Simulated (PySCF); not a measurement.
This PySCF input asks for the NMR shieldings of `CCOC[BH2-][PH3+]`, C3H12BOP; the geometry comes from GFN2-xTB.

```python
import basis_set_exchange as bse
import numpy as np
from pyscf import gto, dft
from pyscf.prop import nmr

atoms = """
C     2.083221   -1.284097    0.397743
C     1.506250    0.078253    0.749097
O     0.210524    0.185426    0.200289
C    -0.480264    1.416726    0.455659
B    -1.905210    1.172376   -0.318164
P    -1.591698   -0.652841   -0.899987
H     2.147419   -1.394019   -0.682183
H     3.076433   -1.391202    0.824752
H     1.443162   -2.071292    0.789191
H     1.454580    0.202541    1.841647
H     2.142917    0.879898    0.344568
H     0.119499    2.250558    0.069738
H    -0.564593    1.560718    1.540462
H    -2.871499    1.140643    0.375771
H    -2.064873    1.813007   -1.308566
H    -0.623175   -0.991147   -1.816070
H    -2.662684   -1.218705   -1.597255
H    -1.428769   -1.690527   -0.011675
"""
names = dict.fromkeys(["C", "O", "B", "P", "H"], "pcSseg-1")
basis = {el: gto.basis.parse(bse.get_basis(n, elements=[el], fmt="nwchem")) for el, n in names.items()}
mol = gto.M(atom=atoms, basis=basis, charge=0, verbose=0)
mf = dft.RKS(mol, xc="PBE0")
mf.grids.level = 2
mf.grids.alignment = dft.numint.BLKSIZE   # the property module wants whole blocks of grid points
mf.conv_tol = 1e-9
mf.kernel()

calc = nmr.RKS(mf)   # GIAO
C = mf.mo_coeff
Co = C[:, mf.mo_occ > 0]
resp = mf.gen_response(singlet=True, hermi=2)
def vind(x):   # induced exchange potential for any number of trial vectors
    d = np.einsum("pi,xij,qj->xpq", C, 2 * x.reshape(-1, C.shape[1], Co.shape[1]), Co, optimize=True)
    return np.einsum("xpq,pi,qj->xij", resp(d - d.transpose(0, 2, 1)), C, Co, optimize=True).ravel()
mo1, _ = nmr.rhf.solve_mo1(calc, with_cphf=vind)
sigma = calc.kernel(mo1)
for i, s in enumerate(sigma):   # ppm
    w = np.linalg.eigvalsh((s + s.T) / 2)
    print("%2d %-2s iso %8.1f  s11 %8.1f  s22 %8.1f  s33 %8.1f" % (i, mol.atom_pure_symbol(i), w.mean(), *w))
```

Question: What does it print?

Answer: 
```
 0 C  iso    170.6  s11    157.7  s22    169.3  s33    184.9
 1 C  iso    114.0  s11     79.0  s22     94.3  s33    168.7
 2 O  iso    256.7  s11    169.9  s22    261.9  s33    338.4
 3 C  iso    123.1  s11     90.7  s22     95.3  s33    183.3
 4 B  iso    135.9  s11    108.8  s22    142.6  s33    156.3
 5 P  iso    495.4  s11    454.9  s22    479.7  s33    551.5
 6 H  iso     30.4  s11     26.6  s22     29.3  s33     35.4
 7 H  iso     30.7  s11     26.7  s22     27.5  s33     37.9
 8 H  iso     30.4  s11     26.5  s22     29.5  s33     35.3
 9 H  iso     28.2  s11     24.1  s22     27.6  s33     33.1
10 H  iso     28.2  s11     24.0  s22     27.5  s33     33.1
11 H  iso     28.5  s11     25.2  s22     26.8  s33     33.6
12 H  iso     28.6  s11     25.1  s22     27.0  s33     33.8
13 H  iso     29.5  s11     26.2  s22     28.7  s33     33.7
14 H  iso     29.5  s11     26.2  s22     28.7  s33     33.5
15 H  iso     27.9  s11     22.7  s22     27.2  s33     33.9
16 H  iso     28.5  s11     24.3  s22     24.4  s33     36.8
17 H  iso     28.0  s11     22.9  s22     27.1  s33     33.9
```

These numbers come from an equivalent density-fitted implementation of the same equations, which agrees with the script to about 0.01 ppm for H and up to a few tenths of a ppm for heavy atoms, so last digits may differ.

Size and cost of the density-fitted run: 169 basis functions, 41 s wall time on 1 thread of an Arm Neoverse N1, shared host; peak memory 0.76 GiB.
